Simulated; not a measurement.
The astatine ion At3+, 82 electrons, occupied as [Hg] 6p2 (the NIST ground configuration).

Method: Dirac Kohn-Sham, PBE, spin-unpolarised, spherical densities, finite nucleus; open shells fill j = l - 1/2 first; Fermi nuclear charge, rms radius 5.5391 fm; computed with a radial shooting solver on a logarithmic mesh with Libxc functionals.

Energy parts (eV):
total: -623620.26
kinetic: 735229.86
electron-nucleus: -1583466.10
Hartree: 235900.42
exchange-correlation: -11284.44

Orbitals (lengths in bohr, moments of r in powers of bohr; r(max) is where P^2 peaks):
orbital,occ.,eigenvalue (eV),<r>,r(max),small-component weight
1s1/2,2,-95700.69,0.01529,0.009301,1.06e-01
2s1/2,2,-17358.50,0.06359,0.05456,2.46e-02
2p1/2,2,-16703.20,0.05196,0.03964,2.48e-02
2p3/2,4,-14103.49,0.06126,0.04771,2.15e-02
3s1/2,2,-4256.779,0.1653,0.1536,8.34e-03
3p1/2,2,-3957.875,0.1559,0.1428,8.30e-03
3p3/2,4,-3371.836,0.1728,0.1590,7.36e-03
3d3/2,4,-2881.944,0.1498,0.1231,7.25e-03
3d5/2,6,-2758.692,0.1548,0.1275,7.00e-03
4s1/2,2,-1024.744,0.3632,0.3440,2.92e-03
4p1/2,2,-893.1897,0.3632,0.3409,2.82e-03
4p3/2,4,-746.8390,0.3983,0.3733,2.46e-03
4d3/2,4,-532.8062,0.4000,0.3632,2.26e-03
4d5/2,6,-505.5091,0.4110,0.3729,2.17e-03
4f5/2,6,-226.6298,0.4149,0.3254,1.81e-03
4f7/2,8,-220.1342,0.4207,0.3298,1.78e-03
5s1/2,2,-214.7642,0.7895,0.7373,8.35e-04
5p1/2,2,-167.7079,0.8346,0.7676,7.47e-04
5p3/2,4,-137.8810,0.9199,0.8419,6.30e-04
5d3/2,4,-70.7487,1.096,0.9493,4.45e-04
5d5/2,6,-66.7983,1.131,0.9770,4.19e-04
6s1/2,2,-46.4128,1.857,1.683,1.70e-04
6p1/2,2,-34.7405,2.116,1.887,1.30e-04
6p3/2,0,-30.5968,2.334,2.088,1.08e-04

The highest occupied level is 6p1/2 at -34.741 eV. The electron density at the nucleus is 3.504e+06 e/bohr^3. The density falls to 0.001 e/bohr^3 at r = 3.66 bohr. For comparison, the ionisation energy in NIST's Atomic Spectra Database is 39.650 eV (semi-empirical). In exact Kohn-Sham theory the highest level is minus the ionisation energy, but local and semilocal functionals leave it too shallow, through self-interaction and a potential that decays too fast; potentials with the right tail come closer. Summed over all electrons, <r^2> = 45.49 bohr^2, which gives a Langevin (diamagnetic) susceptibility term of -36 x 10^-6 cm^3/mol.

Run on one thread of a shared host, so times are rough (Arm Neoverse V2): 0.15 s of CPU time, 0.15 s wall, 14 iterations on 2259 mesh points.

Beside tabulated values, note that spin-unpolarised runs miss the spin-polarisation part of the exchange energy of open shells.
